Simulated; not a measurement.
Start from `F[Si]1([SiH3])CC1` and change one atom or group to get `FC[Si]1(F)CC1`.

PBE0-D4/def2-TZVP geometries, multiplicity 1. Each molecule was computed in one conformer, which needn't be the lowest.

```tsv
property	`F[Si]1([SiH3])CC1`
size of the dipole moment (PBE/def2-TZVPP) / D	1.21
HOMO–LUMO gap (ωB97M-V/def2-TZVPP) / eV	10.78
HOMO energy (B3LYP/def2-TZVPP) / eV	-6.82
HOMO energy (PBE/def2-TZVPP) / eV	-5.86
HOMO energy (ωB97M-V/def2-TZVPP) / eV	-9.19
HOMO–LUMO gap (PBE0/def2-TZVPP) / eV	6.85
```

Problem. Give the same properties after the change, and the shifts. (An estimate is asked.)

Solution. The program gave:
```tsv
property	`FC[Si]1(F)CC1`	shift
size of the dipole moment (PBE/def2-TZVPP) / D	0.26	-0.95
HOMO–LUMO gap (ωB97M-V/def2-TZVPP) / eV	11.53	0.75
HOMO energy (B3LYP/def2-TZVPP) / eV	-6.98	-0.16
HOMO energy (PBE/def2-TZVPP) / eV	-5.93	-0.07
HOMO energy (ωB97M-V/def2-TZVPP) / eV	-9.40	-0.21
HOMO–LUMO gap (PBE0/def2-TZVPP) / eV	7.51	0.66
```

With PBE0 the HOMO falls by 0.14 eV and the LUMO rises by 0.51 eV, so the gap widens by about 0.65 eV. PBE moves the HOMO by -0.07 eV and ωB97M-V by -0.21 eV. Dipoles are sizes alone; their direction can turn.

Positive LUMOs are unbound, so they and the gaps depend on the basis.

B3LYP here is the variant with VWN-RPA as its local correlation; programs differ in this.

Wall-clock times of runs on species here (12 atoms): PBE0-D4/def2-TZVPP single point (2 runs), 3.5 to 4.1 s each; B97M-V/def2-TZVPP single point (2 runs), 8.5 to 13 s each; PBE0-D4/def2-TZVP relaxation (2 runs), 36 to 42 s each; PBE0-D4/def2-TZVP vibrational analysis (2 runs), 3.1 to 3.7 min each. They ran on 4 threads of AMD EPYC 7B13 or Arm Neoverse V1. The hosts were shared, and the program was a development build.
